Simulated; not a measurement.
Consider the cleavage of the Ge–Si bond: `[GeH3][SiH]1CN1` + `CNBF` → `C[N]([GeH3])BF` + `C1N[SiH2]1`.

Program: an electronic-structure code. Geometries: PBE0-D4/def2-TZVP. ΔE: electronic, gas phase. CCSD(T)/CBS is the MP2 limit (def2-TZVPP, def2-QZVPP) plus CCSD(T) − MP2 in def2-TZVPP, frozen cores. This one scheme is used for every species. DFT in def2-TZVPP. B3LYP here is the variant with VWN-RPA as its local correlation; programs differ in this. For Ge outer-core shells are correlated without core-valence functions, which leaves a few kJ/mol of doubt a bond. Scalar relativity is left out up to krypton. One conformer a species, not always the lowest.

`[GeH3][SiH]1CN1`:

```xyz
11

Ge   -0.609    0.508   -1.883
Si    0.589   -0.325   -0.022
C     0.357    0.253    1.708
N    -0.374   -0.966    1.273
H     0.279    1.452   -2.711
H    -1.839    1.283   -1.388
H    -1.072   -0.639   -2.796
H     1.901   -0.957   -0.316
H    -0.285    1.087    1.977
H     1.195    0.117    2.391
H    -0.141   -1.815    1.768
```

`CNBF`:

```xyz
9

C     0.037   -0.376    1.091
N     0.145   -0.359   -0.348
B    -0.142    0.718   -1.175
F     0.007    0.582   -2.500
H     1.001   -0.579    1.566
H    -0.309    0.599    1.434
H    -0.679   -1.128    1.434
H     0.459   -1.222   -0.766
H    -0.519    1.766   -0.736
```

`C[N]([GeH3])BF`:

Z-matrix (Å, degrees):
```
C
N 1 1.452
H 1 1.095 2 111.5
H 1 1.091 2 110.0 3 -119.8
H 1 1.095 2 111.5 3 120.5
Ge 2 1.862 1 115.4 3 -60.3
B 2 1.393 1 120.9 3 119.7
H 6 1.539 2 107.2 1 58.7
H 6 1.527 2 109.6 1 -179.8
H 6 1.539 2 107.2 1 -58.3
F 7 1.341 2 120.3 1 -180.0
H 7 1.199 2 121.7 1 0.0
```

`C1N[SiH2]1`:

Cartesian coordinates in Å:
```
C 0.031 -0.432 0.837
N 0.846 0.620 0.158
Si -0.281 -0.096 -0.933
H 0.610 -1.278 1.196
H -0.721 -0.096 1.551
H 0.765 1.553 0.534
H -1.532 0.611 -1.293
H 0.284 -0.881 -2.051
```

```tsv
level	ΔE (kJ/mol)	difference from CCSD(T)/CBS
B3LYP-D4	23.8	5.0
ωB97X-V	19.1	0.3
r2SCAN	28.1	9.3
MP2/def2-TZVPP	10.6	-8.2
SCS-MP2/def2-TZVPP	8.2	-10.6
CCSD(T)/def2-TZVPP	14.9	-3.9
MP2/def2-QZVPP	12.5	-6.3
SCS-MP2/def2-QZVPP	10.0	-8.8
HF/CBS(def2)	10.9	-7.9
CCSD/CBS(def2)	18.8	0.0
CCSD(T)/CBS	18.8	0
```

Largest T1 diagnostic among the species: 0.013.

From PBE to PBE0 (25 % exact exchange), in def2-TZVPP and without D4, ΔE moves by −3.6 kJ/mol. The D4 term adds −3.9 kJ/mol with B3LYP and −1.8 kJ/mol with PBE0; it sums over pairs of atoms, weighted by their polarisabilities, and B3LYP, whose exchange is more repulsive, gets the larger term.

CCSD(T)/CBS has its own doubt, a few kJ/mol and more with outer-core shells, so smaller differences from it don't rank the levels.

Wall times of runs on species here (8 to 12 atoms): PBE0-D4/def2-TZVPP single point (4 runs), 2.2 to 4 s each on 2 to 4 threads; B3LYP-D4/def2-TZVPP single point (4 runs), 2.7 to 5.5 s each on 2 to 4 threads; CCSD(T)/def2-QZVPP single point, 10 s on one NVIDIA H100 GPU, with 2 threads; MP2/def2-QZVPP single point (3 runs), 14 to 30 s each on 2 to 4 threads; CCSD(T)/def2-TZVPP single point (4 runs), 3.8 s to 3.3 min each on 2 to 4 threads, plus one NVIDIA H100 GPU for one of the runs; PBE0-D4/def2-TZVP vibrational analysis (3 runs), 72 s to 2.8 min each on 2 to 4 threads. They ran on various AMD EPYC, Arm Neoverse and Intel Xeon processors. The hosts and some GPUs were shared with other jobs. The program was a development build.
